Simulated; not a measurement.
Results of a calculation; reference values are marked as such.
Polarisability of the radon ion Rn8+, [Xe] 4f14 5d10, at imaginary frequency. Level of theory: scalar-relativistic Kohn-Sham, exchange-only LDA, spin-polarised, spherical densities, finite nucleus; Fermi nuclear charge, rms radius 5.6915 fm (a radial shooting solver on a logarithmic mesh with Libxc functionals). Response by self-consistent Sternheimer equations with the Hartree and adiabatic exchange-only LDA kernel, the relativistic mass of each level held fixed and spin-orbit coupling left out.

w (hartree),alpha1(iw) (bohr^3),alpha2(iw) (bohr^5)
0.00266,1.533,2.382
0.0143,1.533,2.382
0.0360,1.533,2.381
0.0697,1.533,2.379
0.118,1.531,2.373
0.186,1.527,2.360
0.280,1.520,2.334
0.413,1.504,2.281
0.605,1.473,2.184
0.892,1.408,2.019
1.35,1.281,1.768
2.12,1.047,1.430
3.59,0.6891,0.9987
6.94,0.3131,0.4945
17.5,0.08409,0.1177

Static values: alpha1 = 1.533 bohr^3 (0.2272 angstrom^3; uncoupled 2.361), alpha2 = 2.382 bohr^5, alpha3 = 4.835 bohr^7. C6 = 5.803, C8 = 42.06, triple-dipole C9 = 6.411 atomic units. One-pole (London) frequency 4 C6 / (3 alpha1^2) = 3.290 hartree, against 5.324 for minus the highest occupied eigenvalue.

The calculation behind this took 1.7 s (wall time) on one thread (processor not recorded).
